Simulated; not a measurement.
# CH4SiTe: structure from calculated spectroscopic constants

These gas-phase data were calculated for one isomer of CH4SiTe at PBE-D3(BJ)/def2-SVP (harmonic, unscaled wavenumbers; equilibrium rotational constants with average atomic masses):

```
rotational constants            : 23.13, 1.813, 1.7 GHz
all wavenumbers above 1500 cm⁻¹ : 3104, 3058, 2967, 2133
dipole moment                   : 3.08 D (PBE0/def2-TZVPD)
```

Candidates:

(1) `C[SiH]=[Te]`, a singlet
(2) `C1[SiH2][Te]1`, a singlet

Task: Which candidate do the data belong to?

Result: Candidate (1). 1 mode lies between 2000 and 2380 cm⁻¹, one for each Si–H bond, while (2) has 2.

The same quantities for all candidates:

```
     rotational constants (GHz)  wavenumbers above 1500 cm⁻¹  dipole (D)  E above the lowest, PBE-D3(BJ)/def2-SVP (kcal/mol)
(1)           23.13, 1.813, 1.7       3104, 3058, 2967, 2133        3.08                                                 0.0
(2)         12.43, 2.818, 2.404       3160, 3059, 2199, 2177        1.47                                                15.5
```

Harmonic stretches to hydrogen usually lie a few per cent above observed fundamentals. Atoms past krypton carry core potentials. Programs: an electronic-structure code.

Time and hardware: 6 timed runs behind this (inputs of 7 atoms) needed 14 to 99 s of wall time each (median 17 s), on one thread of Intel Xeon at 2.5 GHz (Skylake/Cascade Lake). Launch command: `dft run input.yaml --threads 1 --pin off --max-ram 2610MiB --events-out events.jsonl --progress --plain --runs-dir runs`. The hosts were shared with other jobs. The program was a development build.
